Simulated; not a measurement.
Pa I, 91 electrons, occupied as [Rn] 5f2 6d1 7s2.

Calculated with a radial shooting solver on a logarithmic mesh with Libxc functionals: scalar-relativistic Kohn-Sham, Slater X-alpha with alpha = 0.667, spin-unpolarised, spherical densities, point nucleus.

Energy parts (hartree):
part                   energy
total             -27182.8538
kinetic            31864.8169
electron-nucleus  -68748.7029
Hartree            10140.6726
exchange            -439.6404

Orbitals (lengths in bohr, moments of r in powers of bohr; <r^-3> diverges for s and p1/2; r(max) is where P^2 peaks; r(90%) holds 90 % of the orbital's charge):
[
 {"orbital": "1s", "occ.": "2", "eigenvalue (hartree)": "-4151.498", "r(max)": "0.008280", "r(90%)": "0.0257", "<r^-3>": "-", "<r^4>": "2.072e-07"},
 {"orbital": "2s", "occ.": "2", "eigenvalue (hartree)": "-772.9528", "r(max)": "0.04911", "r(90%)": "0.0909", "<r^-3>": "-", "<r^4>": "0.00002855"},
 {"orbital": "2p", "occ.": "6", "eigenvalue (hartree)": "-644.3824", "r(max)": "0.04185", "r(90%)": "0.0885", "<r^-3>": "45350", "<r^4>": "0.00002576"},
 {"orbital": "3s", "occ.": "2", "eigenvalue (hartree)": "-194.3344", "r(max)": "0.1389", "r(90%)": "0.221", "<r^-3>": "-", "<r^4>": "0.001009"},
 {"orbital": "3p", "occ.": "6", "eigenvalue (hartree)": "-158.5665", "r(max)": "0.1415", "r(90%)": "0.231", "<r^-3>": "10950", "<r^4>": "0.001196"},
 {"orbital": "3d", "occ.": "10", "eigenvalue (hartree)": "-127.0639", "r(max)": "0.1155", "r(90%)": "0.217", "<r^-3>": "1229", "<r^4>": "0.0009217"},
 {"orbital": "4s", "occ.": "2", "eigenvalue (hartree)": "-49.06762", "r(max)": "0.3096", "r(90%)": "0.466", "<r^-3>": "-", "<r^4>": "0.02058"},
 {"orbital": "4p", "occ.": "6", "eigenvalue (hartree)": "-37.38341", "r(max)": "0.3306", "r(90%)": "0.507", "<r^-3>": "2862", "<r^4>": "0.02851"},
 {"orbital": "4d", "occ.": "10", "eigenvalue (hartree)": "-25.47259", "r(max)": "0.3338", "r(90%)": "0.539", "<r^-3>": "291.8", "<r^4>": "0.03603"},
 {"orbital": "4f", "occ.": "14", "eigenvalue (hartree)": "-12.77278", "r(max)": "0.2905", "r(90%)": "0.563", "<r^-3>": "64.73", "<r^4>": "0.04261"},
 {"orbital": "5s", "occ.": "2", "eigenvalue (hartree)": "-10.78018", "r(max)": "0.6456", "r(90%)": "0.962", "<r^-3>": "-", "<r^4>": "0.3784"},
 {"orbital": "5p", "occ.": "6", "eigenvalue (hartree)": "-7.18497", "r(max)": "0.7178", "r(90%)": "1.09", "<r^-3>": "669.3", "<r^4>": "0.6277"},
 {"orbital": "5d", "occ.": "10", "eigenvalue (hartree)": "-3.37468", "r(max)": "0.8158", "r(90%)": "1.32", "<r^-3>": "54.86", "<r^4>": "1.330"},
 {"orbital": "5f", "occ.": "2", "eigenvalue (hartree)": "-0.04950", "r(max)": "1.116", "r(90%)": "2.75", "<r^-3>": "4.571", "<r^4>": "38.73"},
 {"orbital": "6s", "occ.": "2", "eigenvalue (hartree)": "-1.64460", "r(max)": "1.381", "r(90%)": "2.14", "<r^-3>": "-", "<r^4>": "9.288"},
 {"orbital": "6p", "occ.": "6", "eigenvalue (hartree)": "-0.78750", "r(max)": "1.653", "r(90%)": "2.70", "<r^-3>": "106.7", "<r^4>": "23.34"},
 {"orbital": "6d", "occ.": "1", "eigenvalue (hartree)": "-0.05856", "r(max)": "2.505", "r(90%)": "5.54", "<r^-3>": "3.249", "<r^4>": "441.6"},
 {"orbital": "7s", "occ.": "2", "eigenvalue (hartree)": "-0.12852", "r(max)": "3.557", "r(90%)": "6.18", "<r^-3>": "-", "<r^4>": "631.2"}
]

The highest occupied level is 5f at -1.347 eV. The density falls to 0.001 e/bohr^3 at r = 5.46 bohr. Summed over all electrons, <r^2> = 109.8 bohr^2, which gives a Langevin (diamagnetic) susceptibility term of -86.9 x 10^-6 cm^3/mol. For comparison, the ionisation energy in NIST's Atomic Spectra Database is 5.9 eV (semi-empirical). In exact Kohn-Sham theory the highest level is minus the ionisation energy, but local and semilocal functionals leave it too shallow, through self-interaction and a potential that decays too fast; potentials with the right tail come closer.

Beside tabulated values, note that spin-unpolarised runs miss the spin-polarisation part of the exchange energy of open shells, and scalar-relativistic runs lack spin-orbit coupling.

Time and hardware: the run behind this needed 0.14 s on one thread (processor not recorded).
